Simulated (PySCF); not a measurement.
Ligand exchange on a metal centre used in film growth or etching (Ti CH3-SH). Gas-phase values, no solvent. One relaxed conformer stands for each flexible species; it need not be the lowest.

The LUMO from two functionals at the same geometries (BP86-D3(BJ)/def2-SVP), both in PySCF: PBE-D3(BJ)/def2-TZVP and TPSSh-D3(BJ)/def2-TZVP. 

```csv
species,TPSSh-D3(BJ)/def2-TZVP (eV)
0 of 4 CH3 replaced by SH ([Ti(CH3)4]),-2.01
1 of 4 CH3 replaced by SH ([Ti(CH3)3(SH)]),-2.53
2 of 4 CH3 replaced by SH ([Ti(CH3)2(SH)2]),-2.84
3 of 4 CH3 replaced by SH ([Ti(CH3)(SH)3]),-3.17
4 of 4 CH3 replaced by SH,-3.48
```

Task: What does PBE-D3(BJ)/def2-TZVP give for each?

Result: 
- 0 of 4 CH3 replaced by SH ([Ti(CH3)4]): -2.67
- 1 of 4 CH3 replaced by SH ([Ti(CH3)3(SH)]): -3.14
- 2 of 4 CH3 replaced by SH ([Ti(CH3)2(SH)2]): -3.36
- 3 of 4 CH3 replaced by SH ([Ti(CH3)(SH)3]): -3.60
- 4 of 4 CH3 replaced by SH: -3.87
Over these rows, drawn at random from the members with no instability flagged (it was tested for open shells, ions and some series alone), PBE minus TPSSh-D3(BJ): mean -0.52 eV, from -0.66 eV to -0.39 eV.
